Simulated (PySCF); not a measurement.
I$_{2}$Pb, charge -1, doublet, at a GFN2-xTB geometry (such geometries of metal compounds can be far from the true shape) (a state made from the parent by changing its charge; the spin is typed, not shown lowest) (core potentials on I, Pb) (in this run its highest filled SCF level lies above zero, so its values depend strongly on the basis, on diffuse functions most of all). Base run: B3LYP/def2-SVP in PySCF.

Input for PySCF:
```python
from pyscf import gto, scf, dft

mol = gto.Mole()
mol.atom = '''
    Pb   -0.00854515   -0.00723813    0.96510244
    I     1.16675138   -2.05197763   -0.75174815
    I    -1.15353057    2.06317624   -0.74142921
'''
mol.basis = 'def2-svp'
mol.ecp = {'I': 'def2-svp', 'Pb': 'def2-svp'}
mol.charge = -1
mol.spin = 1
mol.verbose = 4
mol.build()

mf = dft.UKS(mol)
mf.xc = 'b3lyp'
mf.kernel()
```

Each row names what was changed in the base input (with any setting that the change needs).

| change | ΔE vs base (eV) | <S^2> | SCF cycles | outcome |
|---|---|---|---|---|
| base | 0.00 | 0.752 | 12 | converged |
| charge = -2; multiplicity = 1 | 4.01 | 0.000 | 11 | converged |
| charge = -1; multiplicity = 4 | 3.71 | 3.755 | 14 | converged |
| charge = -1; multiplicity = 6; reference = restricted open-shell | - | - | 29 | not converged |
| charge = 1; multiplicity = 2 | 10.71 | 0.759 | 14 | converged |
| charge = 0; multiplicity = 1 | 1.77 | 0.000 | 12 | converged |
| reference = restricted open-shell | 0.01 | 0.750 | 12 | converged |
| charge = -1; multiplicity = 4; reference = restricted open-shell | 3.74 | 3.750 | 13 | converged |
| charge = 0; multiplicity = 3 | 4.41 | 2.005 | 22 | converged |
| charge = 1; multiplicity = 2; reference = restricted open-shell | 10.75 | 0.750 | 16 | converged |
| charge = -1; multiplicity = 6 | 8.98 | 8.753 | 13 | converged |

Open shells are given as the SCF converged; they aren't shown to be the lowest states, and a large step between rows can be another state.

All states are at the same geometry, so the differences are vertical. Another spin state of an ion may lie lower. Anions depend strongly on diffuse functions, and one that lies above the neutral species isn't bound at this level. A row whose <S^2> is well above S(S+1) is a mixture of spin states.
